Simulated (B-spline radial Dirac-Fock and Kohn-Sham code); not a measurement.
# What relativity does to the binding energies of Cm⁷⁺

System: the Cm⁷⁺ ion, configuration [Xe] 4f14 5d10 5f5 6s2 6p4.

Both columns are ΔSCF binding energies of the configuration average from a radial B-spline solver: non-relativistic Hartree-Fock with a point nucleus, and Dirac-Fock with a finite nucleus and the Coulomb interaction alone, averaged over the two j levels with weights 2j+1.

| shell | Hartree-Fock (eV) | Dirac-Fock (eV) | shift (eV) | shift (%) |
| --- | --- | --- | --- | --- |
| 1s | 110474.1 | 129192.7 | +18718.63 | +16.94 |
| 2s | 19553.7 | 24760.8 | +5207.06 | +26.63 |
| 2p | 18922.3 | 20723.5 | +1801.20 | +9.52 |
| 3s | 5130.5 | 6479.2 | +1348.70 | +26.29 |
| 3p | 4819.7 | 5338.5 | +518.79 | +10.76 |
| 3d | 4245.0 | 4213.4 | -31.62 | -0.74 |
| 4s | 1432.3 | 1805.2 | +372.82 | +26.03 |
| 4p | 1285.5 | 1422.7 | +137.26 | +10.68 |
| 4d | 1013.1 | 1000.2 | -12.88 | -1.27 |
| 4f | 632.7 | 586.8 | -45.93 | -7.26 |
| 5s | 402.8 | 496.4 | +93.65 | +23.25 |
| 5d | 232.6 | 225.7 | -6.89 | -2.96 |
| 5f | 109.8 | 100.2 | -9.63 | -8.77 |
| 6s | 127.3 | 148.7 | +21.41 | +16.82 |
| 6p | 107.3 | 113.1 | +5.81 | +5.41 |

Relativity binds 1s, 2s, 2p, 3s, 3p, 4s, 4p, 5s, 6s, 6p more strongly, among those listed most of all 2s in relative terms, and 3d, 4d, 4f, 5d, 5f more weakly, because the contracted s and p shells screen the nucleus better.

Values without a named source are computed, but for edge energies of neutral atoms, which are taken from tables.
